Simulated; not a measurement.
`O[Si](O)(O)[SeH]` + `C#CO` → `OC#C[SeH]` + `O[SiH](O)O`  (formal exchange of groups at the Se–Si bond)

Calculated with an electronic-structure code (gas phase, PBE0-D4/def2-TZVP geometries, no zero-point term in ΔE). CBS: MP2 limit from def2 TZ/QZ plus the TZ coupled-cluster correction, frozen cores. This one scheme is used for every species. Functionals use def2-TZVPP. B3LYP here is the variant with VWN-RPA as its local correlation; programs differ in this. For Se outer-core shells are correlated without core-valence functions, which leaves a few kJ/mol of doubt a bond. Scalar relativity is left out up to krypton. Each species was taken in one conformer, which may not be the lowest.

```
             level  ΔE (kcal/mol)
          B3LYP-D4           24.3
        r2SCANh-D4           25.4
          BHLYP-D4           25.4
SCS-MP2/def2-QZVPP           23.8
```

Q: What does CCSD(T)/CBS give? (Best estimate.)

A: Computed: +25.8 kcal/mol. The listed levels differ from it by -1.5, -0.4, -0.4, -2.0 kcal/mol.

Largest T1 diagnostic among the species: 0.013.

The D4 term adds +1.7 kcal/mol with B3LYP and +0.9 kcal/mol with PBE0; it sums over pairs of atoms, weighted by their polarisabilities, and B3LYP, whose exchange is more repulsive, gets the larger term. At CCSD(T), def2-SVP lies −3.1 kcal/mol from the extrapolated value and def2-TZVPP −1.9 kcal/mol. Leaving LDA and LC-ωPBE aside and taking each functional with its dispersion term where it has one, the values, not all of them listed here, spread over 2.4 kcal/mol, from B2PLYP to r2SCAN0-D4. LDA lies +0.9 kcal/mol from PBE without D4.

CCSD(T)/CBS has its own doubt, a few kJ/mol and more with outer-core shells, so smaller differences from it don't rank the levels.

Wall-clock times of runs on species here (5 to 9 atoms): LC-wPBE/def2-TZVPP single point (2 runs), 0.55 to 1.9 s each; B3LYP-D4/def2-TZVPP single point (4 runs), 0.65 to 6 s each; MP2/def2-QZVPP single point (3 runs), 12 to 23 s each; PBE0-D4/def2-TZVP vibrational analysis (4 runs), 10 s to 2.5 min each. They ran on 2 to 4 threads of various AMD EPYC and Arm Neoverse processors (where recorded). Some hosts were shared, so the times are rough. The program was a development build.
